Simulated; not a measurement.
All-electron atom: Es IV in [Rn] 5f10.

Calculated with a radial shooting solver on a logarithmic mesh with Libxc functionals: scalar-relativistic Kohn-Sham, PBEsol, spin-unpolarised, spherical densities, point nucleus.

Energy parts (hartree):
part                       energy
total                 -33821.4576
kinetic                41315.9467
electron-nucleus      -86950.2671
Hartree                12344.6271
exchange-correlation    -531.7644

Orbitals (lengths in bohr, moments of r in powers of bohr; <r^-3> diverges for s and p1/2):
| orbital | occ. | eigenvalue (hartree) | <r^2> | <r^-3> |
|---|---|---|---|---|
| 1s | 2 | -5121.477 | 0.0002104 | - |
| 2s | 2 | -986.4179 | 0.003114 | - |
| 2p | 6 | -794.8316 | 0.002918 | 65400 |
| 3s | 2 | -255.5529 | 0.02000 | - |
| 3p | 6 | -203.3361 | 0.02220 | 16340 |
| 3d | 10 | -163.4848 | 0.01861 | 1685 |
| 4s | 2 | -68.59773 | 0.09087 | - |
| 4p | 6 | -51.61840 | 0.1086 | 4466 |
| 4d | 10 | -36.44459 | 0.1175 | 425.9 |
| 4f | 14 | -20.99686 | 0.1117 | 97.98 |
| 5s | 2 | -16.54849 | 0.3720 | - |
| 5p | 6 | -11.11925 | 0.4807 | 1147 |
| 5d | 10 | -5.94548 | 0.6496 | 91.73 |
| 6s | 2 | -3.20678 | 1.773 | - |
| 6p | 6 | -1.92307 | 2.770 | 181.8 |
| 5f | 10 | -1.24569 | 1.438 | 11.17 |

The highest occupied level is 5f at -33.897 eV. For comparison, the ionisation energy in NIST's Atomic Spectra Database is 38.8 eV (semi-empirical). In exact Kohn-Sham theory the highest level is minus the ionisation energy, but local and semilocal functionals leave it too shallow, through self-interaction and a potential that decays too fast; potentials with the right tail come closer.

Beside tabulated values, note that spin-unpolarised runs miss the spin-polarisation part of the exchange energy of open shells, and scalar-relativistic runs lack spin-orbit coupling.

Cost: the run behind this took 0.21 s (wall time) on one thread (processor not recorded).
